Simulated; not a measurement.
Reactions of `CC[SiH](O)[SiH3]`.

Computed with an electronic-structure code on PBE0-D4/def2-TZVP structures; ΔE is electronic, products minus reactants. CBS: MP2 limit from def2 TZ/QZ plus the TZ coupled-cluster correction, frozen cores. This one scheme is used for every species. def2 core potentials past Kr. For In, Sn outer-core shells are correlated without core-valence functions, which leaves a few kJ/mol of doubt a bond. One conformer a species, not always the lowest.

```json
{"reaction": "`CC[SiH](O)[SiH3]` + `N=CCF` → `FC/C=N\\[SiH3]` + `CC[SiH2]O`", "HF/CBS(def2) (kJ/mol)": "-47", "CCSD(T)/CBS(def2) (kJ/mol)": "-29"}
{"reaction": "`CC[SiH](O)[SiH3]` + `[CH3][In]([NH2])[OH]` → `C[O][In]([CH3])[NH2]` + `C[SiH](O)[SiH3]`", "HF/CBS(def2) (kJ/mol)": "39", "CCSD(T)/CBS(def2) (kJ/mol)": "51"}
{"reaction": "`CC[SiH](O)[SiH3]` + `O[SiH3]` → `O[SiH]([SiH3])O[SiH3]` + `CC`", "HF/CBS(def2) (kJ/mol)": "-152", "CCSD(T)/CBS(def2) (kJ/mol)": "-130"}
{"reaction": "`CC[SiH](O)[SiH3]` + `[OH][Sn][Cl]` → `C[O][Sn][Cl]` + `C[SiH](O)[SiH3]`", "HF/CBS(def2) (kJ/mol)": "26", "CCSD(T)/CBS(def2) (kJ/mol)": "35"}
```

Largest T1 diagnostic: 0.017, for `C[O][Sn][Cl]`.

Wall times of runs on species here: PBE0-D4/def2-TZVP vibrational analysis (10 runs), 16 s to 2.6 min each. They ran on 2 to 4 threads of various AMD EPYC, Arm Neoverse and Intel Xeon processors (where recorded), plus one NVIDIA H100 GPU for 2 of the runs. Some shared hosts and GPUs; development build.
